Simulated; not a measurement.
Species: Ar III. Configuration: [Ne] 3s2 3p4.

Calculated with a radial shooting solver on a logarithmic mesh with Libxc functionals: non-relativistic Kohn-Sham, SCAN, spin-polarised, spherical densities, point nucleus; open shells are filled with parallel spins first; meta-GGA in the generalised Kohn-Sham scheme.

Energy parts (eV):
| part | energy |
|---|---|
| total | -14312.594 |
| kinetic | 14297.970 |
| electron-nucleus | -33612.119 |
| Hartree | 5820.882 |
| exchange-correlation | -819.327 |

Orbitals (lengths in bohr, moments of r in powers of bohr):
orbital  occ.  eigenvalue (eV)     <r^2>      <r^4>
1s up       1        -3153.213  0.009993  0.0002573
1s down     1        -3152.549  0.009990  0.0002571
2s up       1        -330.5747    0.2037    0.07443
2s down     1        -330.2214    0.2035    0.07394
2p up       3        -263.7069    0.1757    0.06541
2p down     3        -262.9815    0.1756    0.06492
3s up       1         -52.9046     2.039      6.611
3s down     1         -49.4595     2.089      7.014
3p up       3         -37.1828     2.470      10.22
3p down     1         -33.9172     2.571      11.30

The highest occupied level is 3p down at -33.917 eV. Virial ratio -V/T = 2.00102. The density falls to 0.001 e/bohr^3 at r = 3.17 bohr. The spin density at the nucleus is 0.2952 e/bohr^3 (1s -0.4590, 2s 0.3916, 3s 0.3625), a Fermi contact field of 15.5 T. Spin moment in Bohr magnetons: 2. Summed over all electrons, <r^2> = 15.59 bohr^2, which gives a Langevin (diamagnetic) susceptibility term of -12.3 x 10^-6 cm^3/mol. For comparison, the ionisation energy in NIST's Atomic Spectra Database is 40.74 eV (semi-empirical). In exact Kohn-Sham theory the highest level is minus the ionisation energy, but local and semilocal functionals leave it too shallow, through self-interaction and a potential that decays too fast; potentials with the right tail come closer. The electron density at the nucleus is 3845 e/bohr^3.

Empty levels of this run are not shown, since the potential may be unsettled where no density lies.

Time and hardware: the run behind this took 0.15 s (wall time) on one thread (processor not recorded).
